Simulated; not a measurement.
Reactions of `CSc1ccccc1`.

Gas-phase electronic energies from the program, PBE0-D4/def2-TZVP geometries. CCSD(T)/CBS adds triple-zeta CCSD(T) − MP2 to the extrapolated MP2 energy (def2 sets, frozen cores). This one scheme is used for every species. Functionals use def2-TZVPP. For Br, Se outer-core shells are correlated without core-valence functions, which leaves a few kJ/mol of doubt a bond. Scalar relativity is left out up to krypton. One conformer a species, not always the lowest.

```json
{"reaction": "`CSc1ccccc1` + `O[SiH](F)[SeH]` → `CO[SiH](F)[SeH]` + `Sc1ccccc1`", "CCSD(T)/CBS(def2) (kJ/mol)": "59"}
{"reaction": "`CSc1ccccc1` + `N=CCO` → `COCC=N` + `Sc1ccccc1`", "CCSD(T)/CBS(def2) (kJ/mol)": "60"}
{"reaction": "`CSc1ccccc1` + HCl → `Clc1ccccc1` + CH₃SH", "CCSD(T)/CBS(def2) (kJ/mol)": "?"}
{"reaction": "`CSc1ccccc1` + HBr → `Brc1ccccc1` + CH₃SH", "CCSD(T)/CBS(def2) (kJ/mol)": "20"}
```

Fill in the missing values. (Estimate.)

The program gave: `CSc1ccccc1` + HCl → `Clc1ccccc1` + CH₃SH: +25.7 kJ/mol.

Largest T1 diagnostic: 0.012, for `N=CCO`.

Wall-clock times of runs on species here: PBE0-D4/def2-TZVP vibrational analysis (9 runs), 1.5 s to 2.8 min each. They ran on 2 to 4 threads of various AMD EPYC, Arm Neoverse and Intel Xeon processors (where recorded), plus one NVIDIA H100 GPU for 3 of the runs. Some shared hosts and GPUs; development build.
